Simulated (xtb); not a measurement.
xtb was given this input:
```
$ xtb mol.xyz --gfn 2 --chrg -1 --opt vtight --json

# file mol.xyz
6

O      1.11249246    -0.23941840    -0.64908438
S     -0.42136427     0.05343463     0.02099116
O     -0.15651200     0.03850374     1.41113761
O     -1.25876490    -1.01231120    -0.51502099
O     -0.81355033     1.41242712    -0.53272275
H      1.46836285    -0.24069712     0.28063409
```

Q: Estimate the HOMO-LUMO gap that GFN2-xTB (xtb) returns for this input.

A: 8.57 eV

Q: Estimate the total energy at the end of the optimisation that GFN2-xTB returns for this input.

A: -20.2945 Eh
